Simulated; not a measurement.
Spin states of ZrS, started linear. Each multiplicity (1, 3, 5) was relaxed separately from this start (or a copy with other small noise):

```xyz
2

Zr     0.0668     0.0048    -1.2410
S     -0.0668    -0.0048     1.2410
```

Charge 0. Energies are electronic, without zero-point terms. Only these multiplicities were tried. The multiplicity alone is fixed; the spatial state is the one that the search reached.

Results with B3LYP (VWN5)/def2-TZVP with def2 ECPs (unrestricted):

```
state                          ΔE (kcal/mol)  <S²>  point group     bonding  Hessian
-----------------------------  -------------  ----  -----------  ----------  -------
broken-symmetry M_S = 0 state            0.0  0.75          C∞v  same bonds  minimum
triplet                                  0.7  2.01          C∞v  same bonds  minimum
quintet                                 55.8  6.00          C∞v  same bonds  minimum
```

- broken-symmetry M_S = 0 state: Bond lengths (Å): Zr1–S2 2.180.
- triplet: Bond lengths (Å): Zr1–S2 2.201.
- quintet: Distances (Å): Zr1–S2 2.482.

Spin–orbit coupling is left out, which matters for heavy atoms.
broken-symmetry M_S = 0 state: With <S²> = 0.75, this M_S = 0 solution mixes singlet and triplet and is not a pure singlet.
